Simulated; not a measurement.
Results of a calculation; reference values are marked as such.
Effect of the nuclear size on the fermium ion Fm+, [Rn] 5f12 7s1. Level of theory: Dirac Kohn-Sham, LDA (Slater exchange, Perdew-Wang correlation), spin-unpolarised, spherical densities, finite nucleus; open shells fill j = l - 1/2 first; Fermi nuclear charge, rms radius 5.89 fm (a radial shooting solver on a logarithmic mesh with Libxc functionals). The rms radius is varied about that value; shifts are against it.

| rms radius (fm) | total energy shift (eV) | density at nucleus (e/bohr^3) | 1s1/2 shift (meV) | 2s1/2 shift (meV) | 5p1/2 shift (meV) | 6s1/2 shift (meV) | 6p1/2 shift (meV) | 7s1/2 shift (meV) | 7p1/2 (empty) shift (meV) |
|---|---|---|---|---|---|---|---|---|---|
| 4.7964 | -274 | 1.396e+07 | -103000 | -19000 | -32.5 | -67.2 | -3.16 | -5.74 | 0.880 |
| 5.3496 | -137 | 1.295e+07 | -51600 | -9510 | -16.3 | -33.6 | -1.59 | -2.87 | 0.439 |
| 5.8852 | 0 | 1.212e+07 | 0.000 | 0.000 | 0.000 | 0.000 | 0.000 | 0.000 | 0.000 |
| 6.3972 | 135 | 1.144e+07 | 50800 | 9340 | 16.1 | 33.0 | 1.57 | 2.82 | -0.430 |
| 6.6797 | 211 | 1.11e+07 | 79300 | 14600 | 25.2 | 51.5 | 2.46 | 4.40 | -0.672 |

Slopes of the eigenvalues against <r^2> in GHz/fm^2, as finite differences over the two radii next to the reference (eigenvalue slopes, not the field-shift constants of lines): 1s1/2 2010000, 2s1/2 370000, 5p1/2 637, 6s1/2 1310, 6p1/2 62.0, 7s1/2 112, 7p1/2 (empty) -17.1.

Timing: 5 timed runs behind this took 0.18 to 0.21 s of wall time each (median 0.19 s), on one thread (processor not recorded).
